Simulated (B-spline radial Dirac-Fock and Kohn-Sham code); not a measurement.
**M3 emission of Pa³⁺**

System: the Pa³⁺ ion, [Rn] 5f2.

Input of the calculation (task.json; shells as n, l, electrons):

```json
{"items": [{
  "Z": 91,
  "q": 3,
  "cfg": [[1, 0, 2], [2, 0, 2], [2, 1, 6], [3, 0, 2], [3, 1, 6], [3, 2, 10], [4, 0, 2], [4, 1, 6], [4, 2, 10], [4, 3, 14], [5, 0, 2], [5, 1, 6], [5, 2, 10], [5, 3, 2], [6, 0, 2], [6, 1, 6]],
  "A": 231,
  "rrms": 5.6995,
  "do": ["binding", "quiet", "decay"],
  "holes": ["K", "L1", "L2", "L3", "M1", "M2", "M3", "M4", "M5", "N1", "N2", "N3", "N4", "N5", "N6", "N7"]
}]}
```

Launch: `python xray_run.py task.json out`

Model: one-electron (LDA, Dirac) transition rates at Dirac-Fock energies. Program: a radial atomic solver.

| line | multipole | energy (eV) | width (meV) | share (%) |
| --- | --- | --- | --- | --- |
| M3-M4 | E1 | 570.3 | 0.158 | 0.121 |
| M3-M5 | E1 | 737.4 | 3.27 | 2.51 |
| M3-N1 | E1 | 2788.9 | 19.8 | 15.2 |
| M3-N2 | E2 | 2951.5 | 0.0663 | 0.0508 |
| M3-N3 | E2 | 3168.6 | 0.0558 | 0.0428 |
| M3-N4 | E1 | 3429.0 | 9.61 | 7.37 |
| Mγ | E1 | 3469.1 | 72.4 | 55.5 |
| M3-N6 | E2 | 3813.1 | 0.170 | 0.130 |
| M3-N7 | E2 | 3823.1 | 1.01 | 0.773 |
| M3-O1 | E1 | 3868.2 | 5.00 | 3.83 |
| M3-O4 | E1 | 4080.4 | 2.04 | 1.56 |
| M3-O5 | E1 | 4087.8 | 15.7 | 12.0 |
| M3-P1 | E1 | 4133.4 | 1.05 | 0.805 |

The listed lines hold 100.0 % of the radiative rate. The radiative width is 0.130 eV in the length form and 0.130 eV in the velocity form; the two differ because the transition energies are not eigenvalue differences of the potential that gave the orbitals.
